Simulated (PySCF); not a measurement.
C₄H₄, SMILES C12C3C1C23. Heavy atoms are numbered as in [CH:1]12[CH:2]3[CH:3]1[CH:4]23. Hydrogens are named by the atom that carries them.

Geometry optimised at PBE0-D3(BJ)/def2-SVP.

Computed with PBE/def2-TZVPD run with PySCF.

Mulliken values depend strongly on the basis, most of all with diffuse functions as here. ESP charges are fitted to the potential on shells at 1.4 to 2.0 van der Waals radii. Atomic charges (e), one atom of each kind:

| atom | meta-Löwdin | IAO | ESP fit | Mulliken |
|---|---|---|---|---|
| C1 (CH) | ? | -0.18 | -0.19 | -0.24 |
| H on C1 | ? | 0.18 | 0.19 | 0.24 |

Question: Complete the blanks. (Estimate from the structure and the level; the computed values follow.)

Answer: 
- C1 (CH), meta-Löwdin: -0.15
- H on C1, meta-Löwdin: 0.15
